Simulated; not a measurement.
Reactions of C$_{3}$H$_{6}$S$_{2}$ (`S=CCCS`).

Isolated molecules relaxed with PBE0-D4/def2-TZVP; ΔE leaves out vibrations. CCSD(T)/CBS adds triple-zeta CCSD(T) − MP2 to the extrapolated MP2 energy (def2 sets, frozen cores). This one scheme is used for every species. For Se outer-core shells are correlated without core-valence functions, which leaves a few kJ/mol of doubt a bond. Scalar relativity is left out up to krypton. Each species was taken in one conformer, which may not be the lowest.

| reaction | CCSD(T)/CBS(def2) (eV) |
| --- | --- |
| `S=CCCS` + `BO` → `BOCCS` + `C=S` | 0.62 |
| `S=CCCS` + `C[SeH]` → `C[Se]CC=S` + CH₃SH | -0.14 |
| `S=CCCS` + `[NH2][AlH2]` → `[AlH2][NH]CS` + `CC=S` | 0.33 |
| `S=CCCS` + `[SiH3]S` → `[SiH3]SCC=S` + CH₃SH | 0.09 |
| `S=CCCS` + `C=C(O)O` → `C=C(O)OC=S` + `CCS` | ? |
| `S=CCCS` + `OC=S` → `S=COC=S` + `CCS` | ? |

Q: Fill in the missing values. (An estimate is asked.)

A: The calculation gave: `S=CCCS` + `C=C(O)O` → `C=C(O)OC=S` + `CCS`: +0.20 eV; `S=CCCS` + `OC=S` → `S=COC=S` + `CCS`: +0.20 eV.

Largest T1 diagnostic: 0.018, for `S=COC=S`.

Wall-clock times of runs on species here (4 to 12 atoms): PBE0-D4/def2-TZVP relaxation (17 runs), 2.7 to 55 s each; PBE0-D4/def2-TZVP vibrational analysis (14 runs), 7.5 s to 4 min each. They ran on 2 to 4 threads of various AMD EPYC, Arm Neoverse and Intel Xeon processors (where recorded). Some hosts were shared, and the program was a development build.
